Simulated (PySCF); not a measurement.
`C[Si@H](N)[C@@H]1CCO1`, C4H11NOSi

Geometry (Å), atoms numbered from 1 in this order:
```xyz
18

C     1.3750    1.4441   -0.0073
Si    1.0809   -0.3956    0.3464
N     2.0029   -1.2773   -0.8206
C    -0.7387   -0.8633    0.0244
C    -1.4210   -0.2836   -1.2213
C    -2.2056    0.5689   -0.2266
O    -1.5894   -0.0670    0.8887
H     2.3784    1.7424    0.2801
H     0.6790    2.0586    0.5546
H     1.2542    1.6779   -1.0613
H     1.3480   -0.6756    1.7679
H     1.8609   -2.2707   -0.9111
H     2.9842   -1.0678   -0.9101
H    -0.9474   -1.9265    0.1821
H    -0.7720    0.2642   -1.8990
H    -2.0230   -0.9909   -1.7880
H    -3.2912    0.4275   -0.2223
H    -1.9838    1.6411   -0.2529
```

The calculation used TDDFT wB97X-D/def2-SVPD circular dichroism and optical rotation, one conformer, gas phase (PySCF 2.14.0). Geometry: GFN2-xTB.

The molecule is flexible and this is one conformer; a measurement averages over conformers. States above about 8.5 eV (minus the energy of the highest occupied orbital) lie near or above the ionisation threshold and depend on the basis.

Question: Draw the ECD and absorption spectra from the lowest 16 states, each a Gaussian of half-width 0.2 eV at 1/e height.

Answer: 
```csv
E (eV),λ (nm),Δε (L mol⁻¹ cm⁻¹),ε (L mol⁻¹ cm⁻¹)
5.86,212,-0.01,0.347
6.01,206,-0.14,8.44
6.16,201,-1.15,68.3
6.31,197,-3.74,223
6.46,192,-9.50,587
6.61,188,-17.58,1300
6.76,184,-0.40,1710
6.91,180,+34.22,1990
7.06,176,+30.38,1430
7.21,172,+8.40,450
7.36,169,+0.44,122
7.51,165,-4.68,416
7.66,162,-14.49,1490
7.81,159,-17.26,2380
7.96,156,-23.86,3190
8.11,153,-55.56,7000
8.26,150,-53.97,10800
8.41,148,-25.51,10200
8.56,145,-42.20,9170
8.71,142,-55.23,7920
```
Δε uses R in velocity form, ε uses f in length form. Only the states computed contribute, so the short-wavelength end is incomplete.

The PySCF run behind this (18 atoms in its input) took 2.1 min (wall time) on one thread of Arm Neoverse V1, with a peak memory of 1 GiB. The host was shared with other jobs, which can slow a run.
